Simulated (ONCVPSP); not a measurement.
**lanthanum ONCV: all-electron and pseudo phase curves**

La, optimised norm-conserving Vanderbilt (ONCV), made with ONCVPSP 4.0.1 (PW91, scalar-relativistic). Core [Kr] 4d10, reference 5s2 5p6 5d1 6s2. Waves: 5s+6s: rc 2.00 bohr, ncon 4, nbas 8, qcut 4.8 1/bohr, 2 projectors; 5p: rc 2.65 bohr, ncon 3, nbas 7, qcut 5.1 1/bohr, 1 projector; 5d: rc 4.00 bohr, ncon 4, nbas 9, qcut 4.3 1/bohr, 2 projectors, debl 2.9 Ha; f scattering state at 0.06 Ha: rc 3.35 bohr, ncon 4, nbas 8, qcut 3.6 1/bohr, 3 projectors, debl 0.5 Ha. Local part: polynomial inside 1.45 bohr (lpopt 5, dvloc0 4 Ha). Core correction: Teter function fitted to the true core (icmod 2), fcfact 0.5.

In the f channel the program set the typed energies aside and used -0.162, 0.338, 0.838 Ha.

The phase is arctan(r·R′/R) of the radial function R(r), unwrapped; energies in Ha, scanned from -3 to 5 Ha. A pole is an energy at which the radial function vanishes at the test radius. The pseudo phase is shifted by a multiple of π to meet the all-electron one at the reference energy, and phase errors are pseudo minus all-electron; the curves can meet again beyond the range given. Levels narrower than the energy grid can be missing from the lists of poles.

```json
{"channel": "s", "radius (bohr)": "2.03", "reference energy (Ha)": "-0.14", "poles, all-electron": "-0.64", "poles, pseudo": "-0.64, 3.46", "unbroken range about the reference energy with phases within 0.05 rad": "below 1.9", "phase error 1 Ha above the reference energy (rad)": "-0.001"}
{"channel": "p", "radius (bohr)": "2.69", "reference energy (Ha)": "-0.82", "poles, all-electron": "-0.58, 3.02", "poles, pseudo": "-0.58, 1.69, 4.84", "unbroken range about the reference energy with phases within 0.05 rad": "below 0.1", "phase error 1 Ha above the reference energy (rad)": "-0.078"}
{"channel": "d", "radius (bohr)": "4.07", "reference energy (Ha)": "-0.11", "poles, all-electron": "-0.00, 1.33, 3.47", "poles, pseudo": "0.00, 1.35, 3.51", "unbroken range about the reference energy with phases within 0.05 rad": "below 0.4", "phase error 1 Ha above the reference energy (rad)": "+0.011"}
{"channel": "f", "radius (bohr)": "3.40", "reference energy (Ha)": "-0.16", "poles, all-electron": "-0.14, 1.24, 3.44", "poles, pseudo": "-0.61, -0.14, 1.25", "unbroken range about the reference energy with phases within 0.05 rad": "-0.5 to 1.7", "phase error 1 Ha above the reference energy (rad)": "+0.000"}
```

Note: ghosts flagged at negative energy: f at -15.8 eV; GHOST(+) flagged for s at 98.2 eV, f at 270.0 eV, d at 365.4 eV, f at 520.4 eV. A true bound ghost makes a file unfit for plane-wave use.

Phases in the d channel:

```json
{"E (Ha)": "-2.98", "all-electron": "1.457", "pseudo": "1.458"}
{"E (Ha)": "-2.76", "all-electron": "1.452", "pseudo": "1.452"}
{"E (Ha)": "-2.54", "all-electron": "1.446", "pseudo": "1.447"}
{"E (Ha)": "-2.32", "all-electron": "1.440", "pseudo": "1.440"}
{"E (Ha)": "-2.10", "all-electron": "1.432", "pseudo": "1.432"}
{"E (Ha)": "-1.88", "all-electron": "1.422", "pseudo": "1.423"}
{"E (Ha)": "-1.66", "all-electron": "1.411", "pseudo": "1.411"}
{"E (Ha)": "-1.44", "all-electron": "1.396", "pseudo": "1.396"}
{"E (Ha)": "-1.22", "all-electron": "1.377", "pseudo": "1.377"}
{"E (Ha)": "-1.00", "all-electron": "1.349", "pseudo": "1.350"}
{"E (Ha)": "-0.78", "all-electron": "1.306", "pseudo": "1.307"}
{"E (Ha)": "-0.56", "all-electron": "1.224", "pseudo": "1.226"}
{"E (Ha)": "-0.34", "all-electron": "0.961", "pseudo": "0.965"}
{"E (Ha)": "-0.12", "all-electron": "-1.151", "pseudo": "-1.151"}
{"E (Ha)": "0.10", "all-electron": "-1.728", "pseudo": "-1.724"}
{"E (Ha)": "0.32", "all-electron": "-2.149", "pseudo": "-2.120"}
{"E (Ha)": "0.54", "all-electron": "-3.802", "pseudo": "-3.715"}
{"E (Ha)": "0.76", "all-electron": "-4.439", "pseudo": "-4.420"}
{"E (Ha)": "0.98", "all-electron": "-4.597", "pseudo": "-4.588"}
{"E (Ha)": "1.20", "all-electron": "-4.677", "pseudo": "-4.670"}
{"E (Ha)": "1.42", "all-electron": "-4.736", "pseudo": "-4.730"}
{"E (Ha)": "1.64", "all-electron": "-4.798", "pseudo": "-4.790"}
{"E (Ha)": "1.86", "all-electron": "-4.895", "pseudo": "-4.881"}
{"E (Ha)": "2.08", "all-electron": "-5.190", "pseudo": "-5.146"}
{"E (Ha)": "2.30", "all-electron": "-7.044", "pseudo": "-6.978"}
{"E (Ha)": "2.52", "all-electron": "-7.608", "pseudo": "-7.605"}
{"E (Ha)": "2.74", "all-electron": "-7.727", "pseudo": "-7.727"}
{"E (Ha)": "2.96", "all-electron": "-7.783", "pseudo": "-7.782"}
{"E (Ha)": "3.18", "all-electron": "-7.818", "pseudo": "-7.817"}
{"E (Ha)": "3.40", "all-electron": "-7.846", "pseudo": "-7.843"}
{"E (Ha)": "3.62", "all-electron": "-7.871", "pseudo": "-7.865"}
{"E (Ha)": "3.84", "all-electron": "-7.898", "pseudo": "-7.887"}
{"E (Ha)": "4.06", "all-electron": "-7.933", "pseudo": "-7.911"}
{"E (Ha)": "4.28", "all-electron": "-7.988", "pseudo": "-7.941"}
{"E (Ha)": "4.50", "all-electron": "-8.121", "pseudo": "-7.983"}
{"E (Ha)": "4.72", "all-electron": "-8.967", "pseudo": "-8.059"}
{"E (Ha)": "4.94", "all-electron": "-10.625", "pseudo": "-8.247"}
```

The ONCVPSP run behind this took 5.4 s of wall time on one thread (processor not recorded).
